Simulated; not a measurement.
Reactions of CH9NSi2 (`CN([SiH3])[SiH3]`).

Calculated with an electronic-structure code (gas phase, PBE0-D4/def2-TZVP geometries, no zero-point term in ΔE). CCSD(T)/CBS is the MP2 limit (def2-TZVPP, def2-QZVPP) plus CCSD(T) − MP2 in def2-TZVPP, frozen cores. This one scheme is used for every species. Open shells (•) are unrestricted, without spin–orbit coupling. For Se outer-core shells are correlated without core-valence functions, which leaves a few kJ/mol of doubt a bond. Scalar relativity is left out up to krypton. Each species was taken in one conformer, which may not be the lowest.

```csv
reaction,MP2/CBS(def2) (kcal/mol),CCSD(T)/CBS(def2) (kcal/mol)
`CN([SiH3])[SiH3]` + `CC(N)S` → `CC(S)N[SiH3]` + `CN[SiH3]`,0.0,0.1
`CN([SiH3])[SiH3]` + `CB(O)[SeH]` → `COB(C)[SeH]` + `[SiH3]N[SiH3]`,1.7,1.1
`CN([SiH3])[SiH3]` + `[OH][Al]([F])[SH]` → `[F][Al]([SH])[O][SiH3]` + `CN[SiH3]`,-12.5,-13.0
`CN([SiH3])[SiH3]` + `C[O][Zn][OH]` → `C[O][Zn][O][SiH3]` + `CN[SiH3]`,-11.9,-12.5
`CN([SiH3])[SiH3]` + `CCB(O)S` → `CCB(S)O[SiH3]` + `CN[SiH3]`,-7.2,-7.5
`CN([SiH3])[SiH3]` + `OB(Cl)CF` → `FCB(Cl)O[SiH3]` + `CN[SiH3]`,-10.5,-10.7
`CN([SiH3])[SiH3]` + `OC(O)(O)O` → `OC(O)(O)O[SiH3]` + `CN[SiH3]`,-5.9,-6.1
`CN([SiH3])[SiH3]` + `CO[Si](N)(F)F` → `CN[Si](F)(F)OC` + `[SiH3]N[SiH3]`,0.5,0.0
`CN([SiH3])[SiH3]` + `F[C](F)F`• → `CN([SiH2])[SiH3]`• + `FC(F)F`,-19.1,-18.3
```

Largest T1 diagnostic: 0.017, for `C[O][Zn][OH]`.

Wall times of runs on species here: PBE0-D4/def2-TZVP vibrational analysis (16 runs), 11 s to 3.2 min each. They ran on 2 to 4 threads of various AMD EPYC, Arm Neoverse and Intel Xeon processors (where recorded), plus one NVIDIA H100 GPU for one of the runs. Some shared hosts and GPUs; development build.
